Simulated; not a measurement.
Effect of the nuclear size on neutral nobelium, [Rn] 5f14 7s2. Method: Dirac Kohn-Sham, PBE, spin-unpolarised, spherical densities, finite nucleus; Fermi nuclear charge, rms radius 5.9 fm; computed with a radial shooting solver on a logarithmic mesh with Libxc functionals. The rms radius is varied about that value; shifts are against it.

rms radius (fm)  total energy shift (eV)  density at nucleus (e/bohr^3)  1s1/2 shift (meV)  2s1/2 shift (meV)  5p1/2 shift (meV)  6s1/2 shift (meV)  6p1/2 shift (meV)  7s1/2 shift (meV)  7p1/2 (empty) shift (meV)
5.2264                              -209                      1.583e+07             -78100             -14700              -27.5              -51.2              -1.01              -1.92                       1.38
5.309                               -184                      1.565e+07             -68600             -12900              -24.2              -45.0             -0.893              -1.69                       1.22
5.8989                                 0                      1.449e+07              0.000              0.000              0.000              0.000              0.000              0.000                      0.000
6.3059                               130                      1.381e+07              48500               9140               17.2               31.7              0.646               1.19                     -0.859
7.061                                377                      1.271e+07             141000              26500               50.0               92.0               1.91               3.46                      -2.49

Slopes of the eigenvalues against <r^2> in GHz/fm^2, as finite differences over the two radii next to the reference (eigenvalue slopes, not the field-shift constants of lines): 1s1/2 2450000, 2s1/2 461000, 5p1/2 863, 6s1/2 1600, 6p1/2 32.1, 7s1/2 60.2, 7p1/2 (empty) -43.3.

Run times: 5 timed runs behind this took 0.26 s of wall time each, on one thread (processor not recorded).
